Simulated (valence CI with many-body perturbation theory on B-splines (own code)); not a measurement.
Results of a calculation; reference values are marked as such.
Run record, Ra25+

The program does CI of the valence electrons with many-body perturbation theory for a frozen closed Dirac-Fock core.

Command, and the settings that its task file holds:

```sh
python run_cv.py task.json out
```

```
atom Ra  Z=88  mass_number=226  rms_radius_fm=5.7211
core [Kr] 4d10 4f14
valence 5s2 5p2
avg = 1
basis = S
breit = 1
cap = 10000
capref = 1200
cscale = 1
de = 0.0
dress = 0
eps = 2e-08
extrap = 1
h = 0.27
hh = 1
l2 = 3
lcore = 6
maxit = 60
n2 = 5
natural = 1
nlev = 21
nno = [3, 3, 3, 2, 1]
nroot = 26
nsp = [3, 3, 2, 1, 0]
pt2 = 1
qed = 1
rpa = 1
s1 = 1
s2 = 1
s3 = 1
screen = 1
tol = 2e-05
whole = 1
```

**Question.** What became of the run, and why?

**Answer.** It gave no result: the electrons of core and valence do not add up to the charge. The program said: "core and valence hold 64 electrons, the ion has 63".
